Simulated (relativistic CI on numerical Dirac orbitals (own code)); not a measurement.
## Energy levels of Po⁷⁶⁺

These numbers are calculated, not measured: Dirac-Coulomb-Breit CI, separate exchange-only KLI orbitals for each configuration, model QED, unscaled Slater integrals (own radial code, finite nucleus).

Configurations in the expansion (outside the closed core 1s2): 2s²2p⁴, 2s2p⁵, 2p⁶, 2s²2p³3s, 2p⁵3s, 2s²2p³3p, 2p⁵3p, 2p⁵3d, 2s²2p³3d, 2s2p⁴3s, 2s2p⁴3p, 2s2p⁴3d, 2s²2p³4s, 2s²2p³4p, 2s²2p³4d, 2s²2p³4f. Levels of other configurations are missing.

The lowest level is 2s²2p⁴ ³P2, with 68 % of that term; Hund's rules for 2s²2p⁴ give ³P with J = 2, in agreement.

```csv
No.,Configuration,Term,J,E (10³ cm⁻¹),%,Next component (%),Landé g
1,2s²2p⁴,³P,2,0,68,32 ¹D,1.291
2,2s²2p⁴,¹S,0,599,66,34 ³P,
3,2s²2p⁴,³P,1,20474,100,,1.459
4,2s²2p⁴,¹D,2,20623,68,32 ³P,1.111
5,2s2p⁵,³P°,2,24516,100,,1.449
6,2s2p⁵,¹P°,1,25341,64,36 ³P°,1.138
7,2s²2p⁴,³P,0,41394,65,34 ¹S,
8,2s2p⁵,³P°,0,45120,100,,
9,2s2p⁵,³P°,1,45456,64,36 ¹P°,1.255
10,2p⁶,¹S,0,50221,99,,
11,2p³(2P°)3s,³P°,2,89881,49,23 ⁵S°,1.467
12,2p³(2P°)3s,¹P°,1,89968,33,28 ³D°,1.123
13,2p³(2P°)3p,³P,1,91096,33,19 ⁵P,1.453
14,2p³(2P°)3p,³D,2,91103,26,21 ¹D,1.135
15,2p³(2P°)3p,³D,3,96975,51,23 ⁵P,1.305
16,2p³(4S°)3p,³P,1,96983,34,29 ¹P,1.313
17,2p³(2P°)3p,³P,2,97266,46,22 ¹D,1.301
18,2p³(2D°)3p,³P,0,97524,69,31 ¹S,
19,2p³(2P°)3d,³D°,2,98107,33,29 ³F°,1.024
20,2p³(2P°)3d,³F°,3,98180,27,22 ¹F°,1.050
21,2p³(2P°)3d,³D°,1,98219,36,27 ³P°,1.054
22,2p³(2P°)3d,³P°,0,98269,65,24 ⁵D°,
23,2p³(2P°)3d,³F°,4,99526,52,23 ⁵D°,1.225
24,2p³(4S°)3d,³D°,2,99640,34,29 ³P°,1.206
25,2p³(2P°)3d,³D°,3,99784,49,21 ¹F°,1.202
26,2p³(4S°)3d,³D°,1,99914,31,30 ¹P°,1.083
27,2p³(4S°)3s,⁵S°,2,110224,55,35 ³D°,1.567
28,2p³(4S°)3s,³S°,1,110342,55,44 ³D°,1.286
29,2p³(2D°)3s,³D°,3,110420,100,,1.287
30,2p³(2D°)3s,¹D°,2,110510,67,32 ³D°,1.006
31,2p³(2P°)3s,³P°,0,110964,100,,
32,2p³(2P°)3s,³P°,1,110993,67,33 ¹P°,1.287
33,2p³(4S°)3p,⁵P,1,111403,46,22 ³D,1.622
34,2p³(2D°)3p,³F,2,111467,34,28 ³P,1.182
35,2p³(2D°)3p,³F,3,111595,44,33 ¹F,1.066
36,2p³(2D°)3p,³P,2,112028,49,22 ¹D,1.284
37,2p³(2P°)3p,³D,1,112120,74,22 ¹P,0.620
38,2p³(2P°)3p,³P,0,112618,65,34 ¹S,
39,2s2p⁴(3P)<4P>3s,⁵P,3,113705,69,31 ³D,1.515
40,2s2p⁴(3P)<4P>3s,³P,2,114009,58,18 ³D,1.351
41,2s2p⁴(1S)<2S>3s,³S,1,114783,65,21 ⁵P,1.965
42,2s2p⁴(3P)<2P>3s,¹P,1,114861,34,34 ³D,0.955
43,2s2p⁴(3P)<2P>3s,³P,2,114935,58,19 ¹D,1.343
44,2s2p⁴(3P)<4P>3p,⁵P°,2,114993,29,25 ³P°,1.559
45,2s2p⁴(3P)<4P>3p,³D°,3,114995,41,23 ⁵D°,1.295
46,2s2p⁴(1S)<2S>3s,¹S,0,115160,65,34 ³P,
47,2s2p⁴(1S)<2S>3p,³P°,1,116026,50,24 ¹P°,1.302
48,2s2p⁴(3P)<2P>3p,³P°,1,116035,33,22 ³D°,1.290
49,2s2p⁴(1S)<2S>3p,³P°,0,116036,77,20 ⁵D°,
50,2s2p⁴(3P)<2P>3p,³D°,2,116048,30,26 ³F°,1.029
51,2p³(4S°)3p,⁵P,3,117327,55,23 ³F,1.366
52,2p³(4S°)3p,³P,0,117334,100,,
53,2p³(4S°)3p,³P,2,117352,39,30 ³D,1.409
54,2p³(2D°)3p,¹P,1,117470,51,26 ³D,0.951
55,2p³(2D°)3p,³F,4,117505,100,,1.211
56,2p³(2D°)3p,³D,3,117511,71,26 ¹F,1.199
57,2p³(2D°)3p,³P,1,117877,78,12 ¹P,1.440
58,2p³(2D°)3p,¹D,2,117968,50,31 ³P,1.126
59,2p³(2P°)3p,³P,1,118181,52,27 ³S,1.490
60,2p³(2P°)3p,³D,2,118188,41,37 ¹D,1.129
61,2p³(4S°)3d,⁵D°,1,118529,48,37 ³D°,1.036
62,2p³(2D°)3d,³F°,2,118540,41,36 ⁵D°,1.040
63,2p³(4S°)3d,⁵D°,0,118552,55,23 ³P°,
64,2p³(2D°)3d,³G°,3,118585,42,26 ³D°,1.053
65,2p³(2D°)3d,³G°,4,118691,50,39 ¹G°,1.013
66,2p³(2D°)3d,³F°,3,118842,40,29 ³D°,1.113
67,2p³(2D°)3d,³D°,2,118870,39,30 ³P°,1.184
68,2p³(2D°)3d,³P°,1,118927,46,32 ³S°,1.423
69,2p³(2P°)3d,³F°,2,119243,71,19 ¹D°,0.761
70,2p³(2P°)3d,³D°,1,119453,49,32 ¹P°,0.853
```

Energies count from the lowest computed level; ° marks odd parity. Percentages are summed over parent terms; the parents shown are those of the largest component, closed shells are left out there, and <> holds an intermediate term.

The mean weight of the leading LS term, summed over parents, in these 70 levels is 56 %, and that of the leading jj configuration (from the same eigenvectors) 100 %, so the LS labels are nominal.

At this charge energies of transitions that change n are usually good to better than 1 %, and those within a shell (Δn = 0) to a few per cent.

LS names give the leading component of a level, which can be under half, so a name can repeat, a term be missing and a line seem to break the LS rules.

Time and hardware: the calculation behind this took 1.9 s (wall time) on one thread (processor not recorded).
